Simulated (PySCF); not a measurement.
Question: Give a PBE0-D3(BJ)/def2-SVP geometry of `[Cl][Pt-]([Cl])([Cl])<-[p]1ccccc1` ([Pt(phosphinine)Cl3]-). (Charge -1 and singlet state.)

Answer: 
```
atom  x, y, z in Å
Pt1   -2.837    0.236   -0.491
P2    -0.690    0.055   -0.131
C3     0.381    1.252    0.486
C4     1.735    1.011    0.691
C5     2.366   -0.207    0.423
C6     1.677   -1.311   -0.088
C7     0.317   -1.320   -0.377
H8    -0.074    2.219    0.714
H9     2.346    1.829    1.089
H10    3.437   -0.301    0.620
H11    2.245   -2.231   -0.271
H12   -0.181   -2.207   -0.777
Cl13  -2.755    2.445    0.303
Cl14  -5.137    0.429   -0.865
Cl15  -2.862   -1.975   -1.280
```

Orientation and origin are arbitrary. Atoms count from 1 in this order. The 10 heavy atoms lie in one plane (0.016 Å rms). Of the pairs four or more bonds apart, H8···Cl13 is among the closest relative to their van der Waals radii: 2.72 Å, 92 % of the sum of Bondi's values. P2 (phosphorus bonded to 2 C and Pt) is planar (angles 128.2°, 127.8° and 104.0°, sum 360.0°, 0.01 Å off the plane of its three neighbours). C5 (carbon bonded to 2 C and H) is planar (angles 122.4°, 118.8° and 118.8°, sum 360.0°, 0.00 Å off the plane of its three neighbours).

Bonds between heavy atoms (Å): Pt1–P2 2.185, Pt1–Cl13 2.348, Pt1–Cl14 2.338, Pt1–Cl15 2.349, P2–C3 1.721, P2–C7 1.721, C3–C4 1.390, C4–C5 1.398, C5–C6 1.398, C6–C7 1.390.

Computed, not measured: PySCF 2.14.0, PBE0-D3(BJ)/def2-SVP geometry optimisation, gas phase, def2 core potentials past Kr.

Whether it is a minimum is left open (no frequencies). The geometry's basis has no diffuse functions, a weakness for an anion. Torsions: Pt1–P2–C3–C4 179°, Pt1–P2–C7–C6 -179°, P2–C3–C4–C5 0°, C3–C4–C5–C6 0°, C4–C5–C6–C7 0°.

Run time: the PBE0-D3(BJ)/def2-SVP geometry optimisation behind this (15 atoms in its input) took 13 min of wall time on one thread of Arm Neoverse V2, with a peak memory of 1.1 GiB. The host was shared, so the time is rough.
